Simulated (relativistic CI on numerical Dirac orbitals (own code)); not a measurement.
# Sensitivity of the levels of Th XXVIII to α and to the nuclear radius

Computed by Dirac-Coulomb-Breit CI, separate exchange-only KLI orbitals for each configuration, derivatives by finite differences, unscaled Slater integrals, QED left out (own radial code, finite nucleus).

Configurations in the expansion (outside the closed core [Kr] 4d10): 4f14.5s2.5p, 4f14.5s.5p2, 4f14.5s2.5d, 4f14.5p3, 4f14.5s.5p.5d, 4f14.5s2.5f, 4f12.5s2.5p3, 4f14.5p.5d2. Levels of other configurations are missing.

With x = (α/α₀)² − 1 an excitation energy changes as ω = ω₀ + qx; K = 2q/ω₀ is the relative enhancement. Terms are leading LS components, so labels can repeat. The field-shift factor is F = δν/δ⟨r²⟩ for the transition from the lowest level.

Lowest level 4f14.5s2.5p 2P°_1/2.

```tsv
Level	ω₀ (cm⁻¹)	q (cm⁻¹)	K	F (GHz/fm²)
4f14.5s2.5p 2P°_3/2	486253	671900	2.76	-299
4f14.5s.5p2 4P_1/2	512975	127100	0.495	-2420
4f14.5s.5p2 4P_3/2	929816	782600	1.68	-2690
4f14.5s.5p2 2D_5/2	975930	787800	1.61	-2660
4f14.5s.5p2 2D_3/2	1039505	782200	1.5	-2590
4f14.5s.5p2 2P_1/2	1053504	768300	1.46	-2660
4f14.5s2.5d 2D_3/2	1336167	716000	1.07	-377
4f14.5s2.5d 2D_5/2	1391734	1.057e+06	1.52	-1320
4f14.5s2.5d 2D_5/2	1481396	1.186e+06	1.6	-1910
4f14.5s.5p2 2S_1/2	1538261	1.443e+06	1.88	-2950
4f14.5p3 2P°_3/2	1542985	901700	1.17	-4970
4f14.5s.5p2 2P_3/2	1560090	1.42e+06	1.82	-2860
4f14.5s.5p.5d 4F°_3/2	1731458	822900	0.951	-2690
```

At this charge energies of transitions that change n are usually good to better than 1 %, and those within a shell (Δn = 0) to a few per cent.
